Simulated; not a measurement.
A set of 12 reactions (ligand exchange), with CCSD(T)/CBS values in kJ/mol:

```json
{"reaction": "`BC#CBO` + `CC(C)N` → `BNC(C)C` + `C#CBO`", "ΔE": "-97.8"}
{"reaction": "`FB(F)C1CC1` + HCl → `FB(F)Cl` + `C1CC1`", "ΔE": "-43.2"}
{"reaction": "`CB([SiH3])CF` + CH₃NH₂ → `CNB(C)[SiH3]` + `CF`", "ΔE": "-144.7"}
{"reaction": "`BN([SiH3])[SiH3]` + `CB(N)N` → `BNB(C)N` + `[SiH3]N[SiH3]`", "ΔE": "-6.4"}
{"reaction": "`[Cl][Ga]([Cl])[Br]` + H₂S → `[SH][Ga]([Cl])[Cl]` + HBr", "ΔE": "28.2"}
{"reaction": "`[SiH3][O][Zn][Cl]` + NH₃ → `[NH2][Zn][O][SiH3]` + HCl", "ΔE": "116.3"}
{"reaction": "`N#C[O][InH][F]` + HI → `[F][InH][I]` + `N#CO`", "ΔE": "-81.8"}
{"reaction": "`[F][GeH2][NH][GeH3]` + `O[SiH3]` → `[F][GeH2][O][SiH3]` + `[NH2][GeH3]`", "ΔE": "-19.7"}
{"reaction": "`[SiH3][O][Zn][Cl]` + `CNC` → `C[N](C)[Zn][Cl]` + `O[SiH3]`", "ΔE": "54.8"}
{"reaction": "`[OH][Ga]([SH])[O][SiH3]` + `OC(F)F` → `FC(F)O[SiH3]` + `[OH][Ga]([OH])[SH]`", "ΔE": "20.0"}
{"reaction": "`CC(N)BF` + `C=C(N)[SiH3]` → `C=C([SiH3])NBF` + `CCN`", "ΔE": "-135.9"}
{"reaction": "`C[SiH](O)N[SiH2]O` + `O[Si](O)(O)S` → `O[SiH2]S[Si](O)(O)O` + `C[SiH](N)O`", "ΔE": "-0.5"}
```

Gas-phase electronic energies from the program, PBE0-D4/def2-TZVP geometries. CCSD(T)/CBS adds triple-zeta CCSD(T) − MP2 to the extrapolated MP2 energy (def2 sets, frozen cores). This one scheme is used for every species. Functionals use def2-TZVPP. B3LYP here is the variant with VWN-RPA as its local correlation; programs differ in this. Elements past krypton have def2 core potentials. For Br, Ga, Ge, I, In outer-core shells are correlated without core-valence functions, which leaves a few kJ/mol of doubt a bond. Scalar relativity is left out up to krypton. Each species was taken in one conformer, which may not be the lowest.

(1) Give the mean, mean absolute and largest difference (level minus CCSD(T)/CBS, kJ/mol) for: PBE-D4, r2SCAN-D4, PBE0-D4, B3LYP-D4, ωB97X-V, ωB97M-V, PBE, r2SCAN, PBE0, B3LYP, CCSD(T)/def2-TZVPP, HF/def2-QZVPP, HF/CBS(def2), MP2/CBS(def2). (Estimate.)

The largest T1 diagnostic in the set is 0.017, for `N#C[O][InH][F]` (customary mark 0.02).

CCSD(T)/CBS is a level of theory with its own doubt, and the functionals carry their triple-zeta basis error, so these figures describe this set and don't rank the functionals.

Answers

(1) The program gave:
```json
{"level": "PBE-D4", "mean": "-2.4", "mean absolute": "5.4", "largest": "-12.7"}
{"level": "r2SCAN-D4", "mean": "-0.8", "mean absolute": "4.1", "largest": "11.5"}
{"level": "PBE0-D4", "mean": "-1.1", "mean absolute": "3.3", "largest": "7.9"}
{"level": "B3LYP-D4", "mean": "-0.6", "mean absolute": "2.9", "largest": "7.3"}
{"level": "ωB97X-V", "mean": "0.5", "mean absolute": "2.7", "largest": "5.9"}
{"level": "ωB97M-V", "mean": "-0.4", "mean absolute": "2.0", "largest": "4.2"}
{"level": "PBE", "mean": "-2.0", "mean absolute": "5.7", "largest": "11.7"}
{"level": "r2SCAN", "mean": "-0.7", "mean absolute": "4.2", "largest": "12.2"}
{"level": "PBE0", "mean": "-0.8", "mean absolute": "3.6", "largest": "9.8"}
{"level": "B3LYP", "mean": "-0.1", "mean absolute": "4.3", "largest": "10.5"}
{"level": "CCSD(T)/def2-TZVPP", "mean": "-0.3", "mean absolute": "2.8", "largest": "7.7"}
{"level": "HF/def2-QZVPP", "mean": "6.5", "mean absolute": "12.4", "largest": "28.8"}
{"level": "HF/CBS(def2)", "mean": "6.6", "mean absolute": "12.5", "largest": "29.1"}
{"level": "MP2/CBS(def2)", "mean": "-2.0", "mean absolute": "2.6", "largest": "-6.0"}
```

Wall-clock times of runs on species here (2 to 15 atoms): PBE-D4/def2-TZVPP single point (45 runs), 0.2 to 5.5 s each on 2 to 8 threads, plus one NVIDIA H100 GPU for 2 of the runs; B3LYP-D4/def2-TZVPP single point (45 runs), 0.25 to 12 s each on 2 to 8 threads, plus one NVIDIA H100 GPU for 2 of the runs; wB97X-V/def2-TZVPP single point (45 runs), 0.45 to 18 s each on 2 to 8 threads, plus one NVIDIA H100 GPU for 2 of the runs; wB97M-V/def2-TZVPP single point (45 runs), 0.7 to 27 s each on 2 to 8 threads, plus one NVIDIA H100 GPU for 2 of the runs; PBE0-D4/def2-TZVP relaxation (45 runs), 0.6 s to 2.3 min each on 2 to 8 threads, plus one NVIDIA H100 GPU for 3 of the runs; PBE0-D4/def2-TZVP vibrational analysis (39 runs), 1.5 s to 4.3 min each on 2 to 8 threads, plus one NVIDIA H100 GPU for one of the runs. They ran on various AMD EPYC, Arm Neoverse and Intel Xeon processors (where recorded). Some hosts and some GPUs were shared, so the times are rough. The program was a development build.
